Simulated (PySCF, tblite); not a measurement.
Isomers of C6H15P. Computed with GFN2-xTB (tblite): harmonic, unscaled wavenumbers at the GFN2-xTB geometry, gas phase. Errors from tens to a few hundred cm⁻¹ against measured bands are possible. Modes of hydrogen on phosphorus can be 10 to 20 % off. One conformer each.

Electronic energies: PBE0/pcSseg-1 single points on the GFN2-xTB geometries (PySCF, gas phase).

```tsv
SMILES	electronic energy, lowest = 0 (kcal/mol)
CCPC(C)(C)C	4.5
CCCCPCC	4.5
CPCC(C)(C)C	2.6
CP(C)C(C)(C)C	0.0
CCC(C)(C)PC	5.1
C=C[PH](C)(C)CC	62.8
CCP(CC)CC	1.6
```

Problem. How do GFN2-xTB zero-point energies change the relative energies?

Solution. 
| SMILES | ZPE (kcal/mol) | of it from modes above 1550 cm⁻¹ | electronic (kcal/mol) | with ZPE, lowest = 0 (kcal/mol) | lowest mode (cm⁻¹) | rings |
| --- | --- | --- | --- | --- | --- | --- |
| CP(C)C(C)(C)C | 122.1 | 64.6 | 0.0 | 0.0 | 59 | 0 |
| CCP(CC)CC | 122.7 | 64.1 | 1.6 | 2.2 | 25 | 0 |
| CPCC(C)(C)C | 121.9 | 63.4 | 2.6 | 2.3 | 58 | 0 |
| CCPC(C)(C)C | 121.9 | 63.3 | 4.5 | 4.3 | 36 | 0 |
| CCCCPCC | 122.5 | 63.0 | 4.5 | 5.0 | 51 | 0 |
| CCC(C)(C)PC | 121.9 | 63.3 | 5.1 | 4.9 | 44 | 0 |
| C=C[PH](C)(C)CC | 118.4 | 65.0 | 62.8 | 59.1 | 39 | 0 |

The zero-point energies span 4.3 kcal/mol, from `C=C[PH](C)(C)CC` to `CCP(CC)CC`. The lowest isomer stays, but the order above it changes.

Problem. And how do the electronic energies of GFN2-xTB itself compare?

Solution. `CP(C)C(C)(C)C` 3.8; `CCP(CC)CC` 7.1; `CPCC(C)(C)C` 0.0; `CCPC(C)(C)C` 4.8; `CCCCPCC` 5.8; `CCC(C)(C)PC` 3.8; `C=C[PH](C)(C)CC` 54.0 kcal/mol, lowest = 0. Against the energies above, taken from the same isomer `CP(C)C(C)(C)C`, the largest difference is 12.6 kcal/mol.

Problem. What do entropy and thermal enthalpy add at 298.15 K and 1 bar (rigid rotor, harmonic oscillator, one conformer each)?

Solution. 
| SMILES | point group | symmetry number | S (cal/(mol K)) | H − H(0) (kcal/mol) | ZPE + H − H(0) − TS (kcal/mol) |
| --- | --- | --- | --- | --- | --- |
| CP(C)C(C)(C)C | C1 | 1 | 97.3 | 7.32 | 100.4 |
| CCP(CC)CC | C3 | 3 | 100.8 | 7.46 | 100.1 |
| CPCC(C)(C)C | C1 | 1 | 97.1 | 7.06 | 100.0 |
| CCPC(C)(C)C | C1 | 1 | 99.7 | 7.27 | 99.4 |
| CCCCPCC | C1 | 1 | 101.4 | 7.15 | 99.4 |
| CCC(C)(C)PC | C1 | 1 | 97.8 | 7.15 | 99.8 |
| C=C[PH](C)(C)CC | C1 | 1 | 101.7 | 7.49 | 95.6 |

Wall time of the runs with 22 atoms in the input, where recorded: PBE0/pcSseg-1 NMR shielding in PySCF (7 runs), 28 s to 1.8 min each. They ran on one thread of Arm Neoverse N1 or Arm Neoverse V2 (where recorded). The times give a sense of scale. Some hosts were shared with other jobs.
